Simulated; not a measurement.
Problem. Cf2+, 96 electrons, occupied as [Rn] 5f9 7s1 (not the ground configuration). Calculated with a radial shooting solver on a logarithmic mesh with Libxc functionals: Dirac Kohn-Sham, XLYP, spin-unpolarised, spherical densities, finite nucleus; open shells fill j = l - 1/2 first; Fermi nuclear charge, rms radius 5.84 fm (estimated from 0.836 A^(1/3) + 0.57 fm). Some entries of the table are withheld. Estimate them.

orbital,occ.,eigenvalue (hartree),<1/r> (bohr^-1)
1s1/2,2,-4966.478,137.8
2s1/2,2,(1),35.37
2p1/2,2,-920.5697,35.41
2p3/2,4,-726.9946,24.53
3s1/2,2,-245.4083,12.77
3p1/2,2,-231.1337,12.70
3p3/2,4,-185.7979,9.809
3d3/2,4,-163.1877,(2)
3d5/2,6,-154.3427,(3)
4s1/2,2,-65.28416,5.482
4p1/2,2,-58.66344,5.377
4p3/2,4,-46.47087,4.387
4d3/2,4,-35.96058,4.213
4d5/2,6,-33.77230,4.022
4f5/2,6,-19.92521,3.778
4f7/2,8,-19.32549,3.707
5s1/2,2,-15.43112,2.479
5p1/2,2,-12.72632,2.369
5p3/2,4,-9.62334,1.992
5d3/2,4,-5.65003,1.773
5d5/2,6,-5.18790,1.697
6s1/2,2,-2.75863,1.041
6p1/2,2,(4),0.9268
6p3/2,4,(5),0.7658
5f5/2,6,-0.89794,(6)
5f7/2,3,-0.83477,(7)
7s1/2,1,-0.63221,0.3942

Solution. 
(1) 2s1/2 eigenvalue (hartree): -951.1651
(2) 3d3/2 <1/r> (bohr^-1): 9.713
(3) 3d5/2 <1/r> (bohr^-1): 9.172
(4) 6p1/2 eigenvalue (hartree): -1.94840
(5) 6p3/2 eigenvalue (hartree): -1.44586
(6) 5f5/2 <1/r> (bohr^-1): 1.187
(7) 5f7/2 <1/r> (bohr^-1): 1.152

Time and hardware: the calculation behind this took 0.19 s of wall time on one thread (processor not recorded).
